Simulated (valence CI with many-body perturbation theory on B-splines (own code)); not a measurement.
Results of a calculation; reference values are marked as such.
# Level structure of Fl32+

Method: valence CI with perturbative core correlation (CI+MBPT): four valence electrons over a frozen Dirac-Fock core [Xe] 4f14 5d10, radial functions for each j: 7 s, 7 p, 7 d, 7 f, 4 g, 2 h, with the one-electron correlation potential Σ1, the two-electron term Σ2, the three-electron term Σ3, Breit, model QED; selected CI, second order for the rest, scaled by the run's own slope (own B-spline code, finite nucleus).

The last digits are not significant, and no measured levels were compared; by estimate large intervals hold to a few tenths of a per cent, small ones and those within an open d or f shell to about a per cent. The start configuration was taken from a lighter ion of the sequence.

Levels 1 to 45 of 193, with energies above the lowest level, (5f5/2^4) J=4. "Leading %" is the weight of the configuration and term that name the level; weights of strongly mixed levels are sums over their largest components and can fall short. In the jj column 3d3/2^4 stands for four electrons in 3d with j = 3/2.

| No. | Configuration | Term | J | E (eV) | Leading % | Leading jj | g |
| --- | --- | --- | --- | --- | --- | --- | --- |
| 1 | 5f4 | 5I | 4 | 0.000 | 41 | 5f5/2^4 (94 %) | 0.769 |
| 2 | 5f4 | 3F | 2 | 2.623 | 38 | 5f5/2^4 (98 %) | 0.855 |
| 3 | 5f4 | 5I | 5 | 7.883 | 70 | 5f5/2^3 5f7/2 (96 %) | 0.943 |
| 4 | 5f4 | 3P | 0 | 8.313 | 58 | 5f5/2^4 (96 %) |  |
| 5 | 5f4 | 5I | 4 | 9.496 | 34 | 5f5/2^3 5f7/2 (92 %) | 0.958 |
| 6 | 5f4 | 5F | 1 | 9.953 | 61 | 5f5/2^3 5f7/2 (98 %) | 0.252 |
| 7 | 5f4 | 3K | 6 | 10.404 | 41 | 5f5/2^3 5f7/2 (90 %) | 0.973 |
| 8 | 5f4 | 3G | 3 | 10.848 | 44 | 5f5/2^3 5f7/2 (98 %) | 0.962 |
| 9 | 5f4 | 5G | 2 | 10.951 | 41 | 5f5/2^3 5f7/2 (98 %) | 0.774 |
| 10 | 5f4 | 3L | 7 | 10.957 | 36 | 5f5/2^3 5f7/2 (95 %) | 0.988 |
| 11 | 5f4 | 5G | 3 | 11.247 | 39 | 5f5/2^3 5f7/2 (98 %) | 1.064 |
| 12 | 5f4 | 3M | 8 | 11.332 | 33 | 5f5/2^3 5f7/2 (97 %) | 0.999 |
| 13 | 5f4 | 3P | 2 | 12.051 | 30 | 5f5/2^3 5f7/2 (94 %) | 1.325 |
| 14 | 5f3 6s | 5I° | 4 | 12.981 | 65 | 5f5/2^3 6s (95 %) | 0.680 |
| 15 | 5f4 | 3G | 5 | 13.127 | 24 | 5f5/2^3 5f7/2 (94 %) | 1.058 |
| 16 | 5f4 | 3F | 4 | 14.543 | 27 | 5f5/2^3 5f7/2 (92 %) | 1.123 |
| 17 | 5f3 6s | 5I° | 5 | 14.612 | 32 | 5f5/2^3 6s (95 %) | 0.950 |
| 18 | 5f4 | 5D | 1 | 15.613 | 62 | 5f5/2^3 5f7/2 (97 %) | 1.496 |
| 19 | 5f4 | 5G | 4 | 16.729 | 24 | 5f5/2^3 5f7/2 (80 %) | 1.102 |
| 20 | 5f3 6s | 3D° | 1 | 16.861 | 43 | 5f5/2^3 6s (95 %) | 0.419 |
| 21 | 5f4 | 3H | 6 | 17.196 | 25 | 5f5/2^3 5f7/2 (67 %) | 1.049 |
| 22 | 5f3 6s | 3D° | 2 | 17.536 | 30 | 5f5/2^3 6s (95 %) | 1.157 |
| 23 | 5f4 | 5I | 6 | 17.544 | 38 | 5f5/2^2 5f7/2^2 (69 %) | 1.018 |
| 24 | 5f4 | 3G | 5 | 18.100 | 26 | 5f5/2^3 5f7/2 (74 %) | 1.133 |
| 25 | 5f4 | 5D | 2 | 18.177 | 40 | 5f5/2^3 5f7/2 (74 %) | 1.285 |
| 26 | 5f4 | 5D | 3 | 18.213 | 26 | 5f5/2^3 5f7/2 (80 %) | 1.162 |
| 27 | 5f4 | 5I | 7 | 18.805 | 50 | 5f5/2^2 5f7/2^2 (91 %) | 1.050 |
| 28 | 5f3 6s | 5G° | 2 | 19.020 | 51 | 5f5/2^3 6s (93 %) | 0.567 |
| 29 | 5f4 | 3M | 8 | 19.523 | 39 | 5f5/2^2 5f7/2^2 (94 %) | 1.066 |
| 30 | 5f4 | 3H | 4 | 19.619 | 27 | 5f5/2^2 5f7/2^2 (95 %) | 1.003 |
| 31 | 5f4 | 3G | 5 | 19.910 | 17 | 5f5/2^2 5f7/2^2 (91 %) | 1.072 |
| 32 | 5f3 6s | 3F° | 3 | 20.016 | 25 | 5f5/2^3 6s (92 %) | 1.045 |
| 33 | 5f4 | 5F | 2 | 20.026 | 56 | 5f5/2^2 5f7/2^2 (96 %) | 0.972 |
| 34 | 5f4 | 3G | 3 | 20.228 | 45 | 5f5/2^2 5f7/2^2 (98 %) | 0.958 |
| 35 | 5f4 | 3P | 1 | 20.765 | 62 | 5f5/2^2 5f7/2^2 (97 %) | 1.016 |
| 36 | 5f4 | 5S | 2 | 20.981 | 38 | 5f5/2^2 5f7/2^2 (89 %) | 1.294 |
| 37 | 5f4 | 3M | 9 | 21.376 | 73 | 5f5/2^2 5f7/2^2 (100 %) | 1.035 |
| 38 | 5f4 | 3F | 4 | 21.486 | 43 | 5f5/2^2 5f7/2^2 (95 %) | 1.202 |
| 39 | 5f4 | 3L | 8 | 21.594 | 61 | 5f5/2^2 5f7/2^2 (98 %) | 1.013 |
| 40 | 5f4 | 3P | 0 | 21.847 | 89 | 5f5/2^2 5f7/2^2 (98 %) |  |
| 41 | 5f4 | 3H | 5 | 21.961 | 42 | 5f5/2^2 5f7/2^2 (92 %) | 1.042 |
| 42 | 5f4 | 3F | 2 | 21.988 | 38 | 5f5/2^2 5f7/2^2 (96 %) | 0.751 |
| 43 | 5f4 | 3I | 6 | 22.165 | 49 | 5f5/2^2 5f7/2^2 (96 %) | 1.034 |
| 44 | 5f3 6s | 5I° | 6 | 22.566 | 71 | 5f5/2^2 5f7/2 6s (96 %) | 1.070 |
| 45 | 5f4 | 5G | 4 | 22.574 | 25 | 5f5/2^2 5f7/2^2 (80 %) | 1.046 |

Where two levels of one J and parity lie close, their mixing, g and order are uncertain.

The ionisation energy to 5f3 4I°_9/2 of the next ion comes out as 931.46 eV. All 193 levels together are meant to be complete up to 50.572 eV.

Timing: the run behind this took 2.9 min (wall time) on one thread of Intel Xeon at 2.3 GHz. The host was shared, so the time is rough.
